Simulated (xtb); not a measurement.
H$_{8}$Al$_{2}$N$_{2}$, singlet, from a rough starting geometry (GFN-xTB shapes and energies of metal compounds can be far from the true ones); GFN2-xTB in xtb.

Here is a job for xtb.
```
$ xtb mol.xyz --gfn 2 --opt vtight --json

# file mol.xyz
12

Al     1.37138720    -0.05594283    -0.12086842
Al    -1.39572060     0.01868073    -0.05616591
N      0.04862033     1.36597529     0.00793678
H      0.03873307     2.18561611    -0.64426196
H      0.11923402     1.76433029     0.96253040
H      2.24136175    -0.07652539     1.18805679
H      2.10614207    -0.13281255    -1.53960254
N     -0.10718140    -1.39310050     0.03802440
H     -0.12173477    -2.16062156    -0.56959084
H     -0.06620118    -1.73119774     0.98720473
H     -2.21963808     0.01338775     1.26435793
H     -2.03568628     0.06354629    -1.48090841
```

Output, abridged:

```
   ID    Z sym.   atoms
    1   13 Al     1, 2
    2    7 N      3, 8
    3    1 H      4-7, 9-12

           -------------------------------------------------
          |                Calculation Setup                |
           -------------------------------------------------

           -------------------------------------------------
          |                 G F N 2 - x T B                 |
           -------------------------------------------------

          ...................................................
          :                      SETUP                      :
          :.................................................:
          :  # basis functions                  36          :
          :  # atomic orbitals                  34          :
          :  # shells                           18          :
          :  # electrons                        24          :
          :  max. iterations                   250          :
          :  Hamiltonian                  GFN2-xTB          :
          :  restarted?                      false          :
          :  GBSA solvation                  false          :
          :  PC potential                    false          :
          :  electronic temp.          300.0000000     K    :
          :  accuracy                    1.0000000          :
          :  -> integral cutoff          0.2500000E+02      :
          :  -> integral neglect         0.1000000E-07      :
          :  -> SCF convergence          0.1000000E-05 Eh   :
          :  -> wf. convergence          0.1000000E-03 e    :
          :  Broyden damping             0.4000000          :
          :  net charge                          0          :
          :  unpaired electrons                  0          :
          ...................................................

 iter      E             dE          RMSdq      gap      omega  full diag
   1    -12.0904096 -0.120904E+02  0.103E+01    5.09       0.0  T
   2    -12.2364834 -0.146074E+00  0.130E+01    5.79       1.0  T
   3    -12.2356171  0.866316E-03  0.131E+01    5.79       1.0  T
   4    -12.2683236 -0.327066E-01  0.231E+00    5.64       1.0  T
   5    -12.2713075 -0.298381E-02  0.110E+00    5.85       1.0  T
   6    -12.2732229 -0.191547E-02  0.340E-01    5.79       1.0  T
   7    -12.2734644 -0.241519E-03  0.157E-01    5.76       1.0  T
   8    -12.2734933 -0.288363E-04  0.765E-02    5.75       1.0  T
   9    -12.2734969 -0.365869E-05  0.287E-02    5.75       1.0  T
  10    -12.2734979 -0.918452E-06  0.107E-02    5.75       2.7  T
  11    -12.2734981 -0.199512E-06  0.109E-03    5.75      26.5  T
  12    -12.2734981  0.167489E-08  0.645E-04    5.75      44.7  T
  13    -12.2734981 -0.216752E-08  0.888E-05    5.75     325.1  T

   *** convergence criteria satisfied after 13 iterations ***

         :::::::::::::::::::::::::::::::::::::::::::::::::::::
         ::                     SUMMARY                     ::
         :::::::::::::::::::::::::::::::::::::::::::::::::::::
         :: total energy             -12.159716983462 Eh    ::
         :: gradient norm              0.061626969853 Eh/a0 ::
         :: HOMO-LUMO gap              5.751714478037 eV    ::
         ::.................................................::
         :: SCC energy               -12.273487541047 Eh    ::
         :: -> isotropic ES            0.076529932690 Eh    ::
         :: -> anisotropic ES          0.015772507443 Eh    ::
         :: -> anisotropic XC          0.002584148766 Eh    ::
         :: -> dispersion             -0.008046589824 Eh    ::
         :: repulsion energy           0.113770557585 Eh    ::
         :: add. restraining           0.000000000000 Eh    ::
         :: total charge              -0.000000000000 e     ::
         :::::::::::::::::::::::::::::::::::::::::::::::::::::

      -----------------------------------------------------------
     |                   =====================                   |
     |                        A N C O P T                        |
     |                   =====================                   |
     |               Approximate Normal Coordinate               |
     |                Rational Function Optimizer                |
      -----------------------------------------------------------
      -----------------------------------------------------------
     |                   =====================                   |
     |                        A N C O P T                        |
     |                   =====================                   |
     |               Approximate Normal Coordinate               |
     |                Rational Function Optimizer                |
      -----------------------------------------------------------

          ...................................................
          :                      SETUP                      :
          :.................................................:
          :   optimization level         verytight          :
          :   max. optcycles                   240          :
          :   ANC micro-cycles                  20          :
          :   degrees of freedom                30          :
          :.................................................:
          :   RF solver                   davidson          :
          :   write xtbopt.log                true          :
          :   linear?                        false          :
          :   energy convergence         0.1000000E-06 Eh   :
          :   grad. convergence          0.2000000E-03 Eh/α :
          :   maxmium RF displ.          1.0000000          :
          :   Hlow (freq-cutoff)         0.1000000E-01      :
          :   Hmax (freq-cutoff)         5.0000000          :
          :   S6 in model hess.         20.0000000          :
          ...................................................

generating ANC from exact Hessian ...
Using Lindh-Hessian (1995)
[...]
 * total energy  :   -12.1631508 Eh     change       -0.3433845E-02 Eh
 * total energy  :   -12.1636265 Eh     change       -0.4757079E-03 Eh
 * total energy  :   -12.1637337 Eh     change       -0.1071529E-03 Eh
 * total energy  :   -12.1637927 Eh     change       -0.5902377E-04 Eh
 * total energy  :   -12.1638101 Eh     change       -0.1734035E-04 Eh
 * total energy  :   -12.1638204 Eh     change       -0.1031520E-04 Eh
 * total energy  :   -12.1638237 Eh     change       -0.3305141E-05 Eh
 * total energy  :   -12.1638240 Eh     change       -0.3221489E-06 Eh
 * total energy  :   -12.1638243 Eh     change       -0.3289666E-06 Eh
 * total energy  :   -12.1638244 Eh     change       -0.1011574E-06 Eh
 * total energy  :   -12.1638245 Eh     change       -0.1039883E-06 Eh
 * total energy  :   -12.1638246 Eh     change       -0.7570710E-07 Eh
   *** GEOMETRY OPTIMIZATION CONVERGED AFTER 13 ITERATIONS ***
         :: total energy             -12.163824605981 Eh    ::
[...]
         ::.................................................::
         :: SCC energy               -12.275571292024 Eh    ::
         :: -> isotropic ES            0.076680393317 Eh    ::
         :: -> anisotropic ES          0.015668657176 Eh    ::
         :: -> anisotropic XC          0.001617304317 Eh    ::
         :: -> dispersion             -0.008007945766 Eh    ::
         :: repulsion energy           0.111746686043 Eh    ::
         :: add. restraining           0.000000000000 Eh    ::
         :: total charge              -0.000000000000 e     ::
         :::::::::::::::::::::::::::::::::::::::::::::::::::::

           -------------------------------------------------
          |                Property Printout                |
           -------------------------------------------------

    * Orbital Energies and Occupations

         #    Occupation            Energy/Eh            Energy/eV
      -------------------------------------------------------------
         1        2.0000           -0.6251018             -17.0099
         2        2.0000           -0.6247389             -17.0000
         3        2.0000           -0.5474969             -14.8981
         4        2.0000           -0.5398824             -14.6909
         5        2.0000           -0.5358049             -14.5800
         6        2.0000           -0.5078033             -13.8180
         7        2.0000           -0.4666043             -12.6969
         8        2.0000           -0.4405928             -11.9891
         9        2.0000           -0.4336060             -11.7990
        10        2.0000           -0.4120744             -11.2131
        11        2.0000           -0.3936195             -10.7109
        12        2.0000           -0.3835658             -10.4374 (HOMO)
        13                         -0.1723497              -4.6899 (LUMO)
        14                         -0.1595360              -4.3412
        15                         -0.1532645              -4.1705
        16                         -0.1385370              -3.7698
        17                         -0.1358815              -3.6975
        18                         -0.1045076              -2.8438
        19                         -0.0750063              -2.0410
        20                         -0.0658530              -1.7920
        21                         -0.0225327              -0.6131
        22                          0.0064723               0.1761
        23                          0.0279064               0.7594
       ...                                ...                  ...
        34                          1.2796201              34.8202
      -------------------------------------------------------------
                  HL-Gap            0.2112162 Eh            5.7475 eV
             Fermi-level           -0.2779577 Eh           -7.5636 eV

     #   Z          covCN         q      C6AA      α(0)
     1  13 Al       4.062     0.380    93.116    19.663
     2  13 Al       4.062     0.380    93.116    19.663
     3   7 N        3.261    -0.369    29.492     8.066
     4   1 H        0.860     0.187     1.174     1.697
     5   1 H        0.861     0.201     1.102     1.645
     6   1 H        0.880    -0.209    11.570     5.325
     7   1 H        0.882    -0.190    10.132     4.983
     8   7 N        3.261    -0.369    29.489     8.065
     9   1 H        0.860     0.187     1.176     1.699
    10   1 H        0.861     0.201     1.099     1.642
    11   1 H        0.880    -0.209    11.568     5.324
    12   1 H        0.882    -0.190    10.131     4.982

 Mol. C6AA /au·bohr⁶  :       2207.076106
 Mol. C8AA /au·bohr⁸  :      88059.904135
 Mol. α(0) /au        :         82.754965

Wiberg/Mayer (AO) data.
largest (>0.10) Wiberg bond orders for each atom

 ---------------------------------------------------------------------------
     #   Z sym  total        # sym  WBO       # sym  WBO       # sym  WBO
 ---------------------------------------------------------------------------
     1  13 Al   3.412 --     7 H    0.867     6 H    0.863     8 N    0.710
                             3 N    0.710     2 Al   0.135
     2  13 Al   3.412 --    12 H    0.867    11 H    0.863     8 N    0.710
                             3 N    0.710     1 Al   0.135
     3   7 N    3.341 --     4 H    0.910     5 H    0.889     2 Al   0.710
                             1 Al   0.710
     4   1 H    0.965 --     3 N    0.910
     5   1 H    0.960 --     3 N    0.889
     6   1 H    0.956 --     1 Al   0.863
     7   1 H    0.964 --     1 Al   0.867
     8   7 N    3.341 --     9 H    0.911    10 H    0.888     1 Al   0.710
                             2 Al   0.710
     9   1 H    0.965 --     8 N    0.911
    10   1 H    0.959 --     8 N    0.888
    11   1 H    0.956 --     2 Al   0.863
    12   1 H    0.964 --     2 Al   0.867
 ---------------------------------------------------------------------------

Topologies differ in total number of bonds
Writing topology from bond orders to xtbtopo.mol

molecular dipole:
                 x           y           z       tot (Debye)
 q only:        0.003       0.002       0.260
   full:        0.004       0.004       0.356       0.905
molecular quadrupole (traceless):
                xx          xy          yy          xz          yz          zz
 q only:       -8.910       0.776      11.370       0.071      -0.148      -2.460
  q+dip:      -12.910       1.025      13.886       0.135      -0.174      -0.976
   full:      -10.936       1.109      18.074       0.036      -0.245      -7.138

optimized geometry written to: xtbopt.xyz

           -------------------------------------------------
          | TOTAL ENERGY              -12.163824605981 Eh   |
          | GRADIENT NORM               0.000050500116 Eh/α |
          | HOMO-LUMO GAP               5.747484014752 eV   |
           -------------------------------------------------

normal termination of xtb
```
